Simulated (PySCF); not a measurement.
Spectra and structures to be paired. Computed with TDDFT CAM-B3LYP/def2-SVPD, vertical, gas phase, core orbitals frozen in the response in PySCF. Geometries: PBE0-D3(BJ)/def2-SVP; one conformer of each isolated species. Triplets are in the Tamm–Dancoff approximation. Atoms past krypton carry core potentials; spin–orbit coupling is left out.

A. `FC(Cl)(F)C(F)(F)F`
B. `[NH3]->[Mo](<-[C-]#[O+])(<-[C-]#[O+])(<-[C-]#[O+])(<-[C-]#[O+])<-[C-]#[O+]`
C. `[Cl][In]([Cl])[Cl]`
D. `CCO[SiH2]OCC`

Lowest singlet levels (six at most, fewer where fewer were computed) with oscillator strengths:

1. 161 nm (f 0.003); 157 nm (f 0.006); 152 nm (f 0.003); 151 nm (f 0.035); 147 nm (f 0.003); 146 nm (f 0.001); T1 7.47 eV
2. 157 nm (f 0.000); 157 nm (f 0.003); 126 nm (f 0.108); 126 nm (f 0.075); 125 nm (f 0.089); 119 nm (f 0.003); T1 7.03 eV
3. 396 nm (f 0.037 summed over 2 states); 388 nm (f 0.000); 345 nm (f 0.000); 338 nm (f 0.000); 318 nm (f 0.000); 315 nm (f 0.007); T1 2.69 eV
4. 244 nm (f 0.000); 238 nm (f 0.000 summed over 2 states); 233 nm (f 0.062); 233 nm (f 0.062); 214 nm (f 0.041); 192 nm (f 0.000); T1 4.73 eV

Question: Match each spectrum to its molecule.

Answer: 1 = D, 2 = A, 3 = B, 4 = C.
- A: S1 at 7.90 eV, HOMO→LUMO (90%); Löwdin shares by element: HOMO (one of a set within 0.03 eV) chlorine 83%, carbon 6% or more, fluorine 5% or more; LUMO chlorine 65%, carbon 24% or more; HOMO -11.70 and LUMO 0.59 eV; point group Cs, 1 of its 6 listed states under f = 0.0005.
- B: S1 at 3.13 eV, HOMO-1/HOMO→LUMO (≥86%), HOMO-2→LUMO+1/LUMO+2 (≥9%); for S1 the Löwdin share of molybdenum is 54% in HOMO-1 and 19% in LUMO; HOMO -7.42 and LUMO -1.13 eV.
- C: S1 at 5.09 eV, HOMO→LUMO (96%); Löwdin shares by element: HOMO chlorine 100%; LUMO chlorine 60%, indium 40%; HOMO -10.91 and LUMO -2.40 eV.
- D: S1 at 7.69 eV, HOMO→LUMO (75%); Löwdin shares by element: HOMO oxygen 61%, carbon 16% or more (atoms not listed hold the other 23%); LUMO carbon 22% or more, silicon 14%, hydrogen 8% or more (atoms not listed hold the other 56%); HOMO -9.51 and LUMO 1.22 eV.

A slash joins orbitals within 0.01 eV of each other, whose weights are summed (≥ marks a lower bound).

Cost: 4 timed runs behind this (TDDFT CAM-B3LYP/def2-SVPD; inputs of 4 to 19 atoms) took 57 s to 17 min of wall time each, on one thread of AMD EPYC or Intel Xeon Platinum 8488C (where recorded). Some hosts were shared with other jobs, which can slow a run.
